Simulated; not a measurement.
Results of a calculation; reference values are marked as such.
The mean radii <r> (bohr) of the occupied orbitals of an atom or ion are listed with their occupations. Level of theory: Dirac Kohn-Sham, PBE, spin-unpolarised, spherical densities, finite nucleus; Fermi nuclear charge, rms radius of each element as measured or else 0.836 A^(1/3) + 0.57 fm (a radial shooting solver on a logarithmic mesh with Libxc functionals).

orbital  occ.      <r>
1s1/2       2  0.01124
2s1/2       2  0.04605
2p1/2       2  0.03645
2p3/2       4  0.04829
3s1/2       2   0.1172
3p1/2       2   0.1087
3p3/2       4   0.1276
3d3/2       4   0.1084
3d5/2       1   0.1138

Name the element and its charge. Open shells, if any, fill j = l - 1/2 first.

Answer. Z = 104, rutherfordium, charge +81: Rf81+ in [Ar] 3d5. The 1s radius gives Z: for a bare nucleus <r> = (2 gamma + 1)/(2Z) with gamma = sqrt(1 - (Z/c)^2), 0.01107 bohr for Z = 104, and screening makes it slightly larger (0.01124 here). The occupations add up to 23, and the charge is Z minus that.

Timing: the run behind this took 0.07 s on one thread (processor not recorded).
